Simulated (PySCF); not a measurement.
A species of formula C4H5F3SSi has this rotational fingerprint, computed with CAM-B3LYP/def2-SVPD in PySCF (dipole) on a GFN2-xTB geometry, gas phase:

| Quantity | Value |
| --- | --- |
| Rotational constants | A = 2106, B = 799.9, C = 652.1 MHz |
| Dipole components | \|μa\| = 2.95 D, \|μb\| = 0.99 D, \|μc\| = 0.01 D |
| Inertial defect | -96.64 u·Å² |
| κ | -0.80 |

Question: Which candidate fits, each taken in the one conformer that was computed?
A. `[CH3:1][C:2]#[C:3][Si@@H:4]([SH:5])[C:6]([F:7])([F:8])[F:9]` with C3–Si4–S5–H 91°
B. `[CH:1]#[C:2][Si@H:3]([F:4])[S:5][CH2:6][CH:7]([F:8])[F:9]` with C2–Si3–S5–C6 149°, Si3–S5–C6–C7 76°, S5–C6–C7–F8 56°
C. `FC(F)(F)C1=CSC[SiH2]1`

Answer: C. It is FC(F)(F)C1=CSC[SiH2]1, an asymmetric top. The candidates at the same level (rigid rotor, commonest isotopes):

```csv
SMILES,A (MHz),B (MHz),C (MHz),μa (D),μb (D),μc (D),Δ (u·Å²),point group,rotor
FC(F)(F)C1=CSC[SiH2]1,2106,799.9,652.1,2.95,0.99,0.01,-96.64,near Cs,asymmetric top
C#C[Si@H](F)SCC(F)F,2424,650.4,586.9,0.37,0.18,1.28,-124.37,C1,near-prolate asymmetric top
CC#C[Si@@H](S)C(F)(F)F,1304,790.3,568.1,3.32,0.44,0.21,-137.41,C1,asymmetric top
```

`CC#C[Si@@H](S)C(F)(F)F` has A 38 % too low; `C#C[Si@H](F)SCC(F)F` has B 19 % too low. No structure here is proved a minimum.

Timing: 3 timed runs behind this (TDDFT CAM-B3LYP/def2-SVPD; inputs of 14 atoms) took 1.9 to 2.3 min of wall time each, on one thread of Arm Neoverse N1 or Intel Xeon at 2.5 GHz. The hosts were shared, so the times are rough.
